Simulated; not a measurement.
Reaction (ligand exchange at a Ge–N bond): `[CH3][GeH]([NH2])[F]` + H₂Se → `[CH3][GeH]([F])[SeH]` + NH₃

Computed with an electronic-structure code on PBE0-D4/def2-TZVP structures; ΔE is electronic, products minus reactants. CBS: MP2 limit from def2 TZ/QZ plus the TZ coupled-cluster correction, frozen cores. This one scheme is used for every species. DFT in def2-TZVPP. B3LYP here is the variant with VWN-RPA as its local correlation; programs differ in this. For Ge, Se outer-core shells are correlated without core-valence functions, which leaves a few kJ/mol of doubt a bond. Scalar relativity is left out up to krypton. Each species was taken in one conformer, which may not be the lowest.

`[CH3][GeH]([NH2])[F]`:

Cartesian coordinates in Å:
```
C -1.033 -0.990 -0.381
Ge 0.158 0.136 0.640
N 1.443 0.836 -0.437
F -0.856 1.408 1.304
H -1.832 -1.365 0.259
H -1.480 -0.413 -1.193
H -0.487 -1.834 -0.804
H 0.840 -0.494 1.861
H 2.133 1.414 0.020
H 1.114 1.303 -1.269
```

H₂Se:

```xyz
3

Se   -0.651   -0.095    0.190
H     0.008    0.689   -0.860
H     0.643   -0.594    0.670
```

`[CH3][GeH]([F])[SeH]`:

Z-matrix (Å, degrees):
```
C
Ge 1 1.935
H 1 1.090 2 110.1
H 1 1.090 2 109.5 3 120.1
H 1 1.091 2 109.4 3 -120.4
F 2 1.746 1 105.5 3 178.7
Se 2 2.341 1 113.1 3 -62.4
H 2 1.535 1 116.4 3 62.2
H 7 1.469 2 92.4 1 -37.2
```

NH₃:

Cartesian coordinates in Å:
```
N 0.208 -0.130 0.138
H -0.681 -0.595 0.274
H 0.094 0.827 0.448
H 0.379 -0.101 -0.860
```

| level | ΔE (eV) |
| --- | --- |
| B3LYP-D4 | -0.46 |
| BHLYP | -0.41 |

(1) What does CCSD(T)/CBS give? (An estimate is asked.)

Largest T1 diagnostic among the species: 0.011.

Answers

(1) Computed: -0.44 eV. The listed levels differ from it by -0.02, 0.03 eV.

Leaving LDA and LC-ωPBE aside and taking each functional with its dispersion term where it has one, the values, not all of them listed here, spread over 0.13 eV, from PBE-D4 to CAM-B3LYP-D4. LDA lies +0.07 eV from PBE without D4. In def2-TZVPP, CCSD(T) changes the Hartree–Fock value by −0.03 eV (the triples alone add −0.01 eV) and MP2 changes it by −0.07 eV. From BLYP to BHLYP (50 % exact exchange), in def2-TZVPP and without D4, ΔE moves by +0.04 eV.

CCSD(T)/CBS has its own doubt, a few kJ/mol and more with outer-core shells, so smaller differences from it don't rank the levels.

Wall-clock times of runs on species here (3 to 10 atoms): LC-wPBE/def2-TZVPP single point (3 runs), 0.72 to 2.3 s each; PBE0-D4/def2-TZVPP single point (4 runs), 0.46 to 3.9 s each; CAM-B3LYP-D4/def2-TZVPP single point (4 runs), 0.56 to 4.2 s each; B3LYP-D4/def2-TZVPP single point (4 runs), 0.81 to 5.5 s each; PBE0-D4/def2-TZVP vibrational analysis (4 runs), 4.5 s to 3 min each; CCSD(T)/def2-TZVPP single point (4 runs), 1.4 s to 4 min each. They ran on 2 to 4 threads of AMD EPYC 7R13 or Arm Neoverse V1. The hosts were shared with other jobs. The program was a development build.
